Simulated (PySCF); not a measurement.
C2H7Al, charge +1, doublet, geometry from GFN2-xTB (such geometries of metal compounds can be far from the true shape) (a state made from the parent by changing its charge; the spin is typed, not shown lowest); CCSD/6-31G run with PySCF.

This input is right and runs as meant.

PySCF was given this input:
```python
from pyscf import gto, scf, cc

mol = gto.M(
    atom='''
Al    0.21245422   -0.05862416   -0.17834376
C    -0.47701543   -1.82207545    0.47936475
H     0.14271414   -2.58097180   -0.02812227
H    -1.53135447   -1.97330328    0.21413471
H    -0.36344163   -1.92419206    1.56641333
C     0.05422794    1.93877437   -0.12417154
H     0.87129886    2.30998632   -0.76612119
H     0.17831252    2.33333941    0.89258143
H    -0.90900968    2.27988746   -0.52519064
H     1.38630040   -0.38282564   -1.16638584
''',
    basis='6-31g',
    charge=1,
    spin=1,
    verbose=4,
)

mf = scf.UHF(mol)
mf.kernel()

mycc = cc.CCSD(mf)
mycc.kernel()
print('E(CCSD) = %.10f' % mycc.e_tot)
```

It converges to -321.57569 Eh.

Edit:
```diff
 mf = scf.UHF(mol)
-mf.kernel()
+mf.kernel
+print('E =', mf.e_tot)
```

Problem. What does the program do after this edit?

Solution. mf.kernel was named but not called. The script prints E = 0, as no SCF has run by then; the correlated step runs the SCF itself and ends at -321.57569 Eh, so the printed SCF energy alone is wrong.

Edit:
```diff
-H    -1.53135447   -1.97330328    0.21413471
+H    -0.63516629   -1.84475962    0.43958024
```

Problem. Predict the outcome of the edited job.

Solution. Atom 4 was placed far too close to atom 2. The run ends without an error, but with the wrong result: -311.71438 Eh against -321.57569 Eh for the correct input (9.86 Eh). Signs: nuclear repulsion 111.68 Eh in place of 94.15 Eh; <S^2> 0.82 in place of 0.78.

Edit:
```diff
     basis='6-31g',
-    charge=1,
+    charge=2,
     spin=1,
```

Problem. What does the program do after this edit?

Solution. The charge was typed as 2. The program stops before any SCF cycle: `RuntimeError: Electron number 30 and spin 1 are not consistent`.

Edit:
```diff
     spin=1,
+    max_memory=4,
 )
```

Problem. Predict the outcome of the edited job.

Solution. max_memory was typed in GB, but PySCF reads MB. The program accepts it and gives the same energy as the correct input, -321.57569 Eh, so here the slip does no harm.
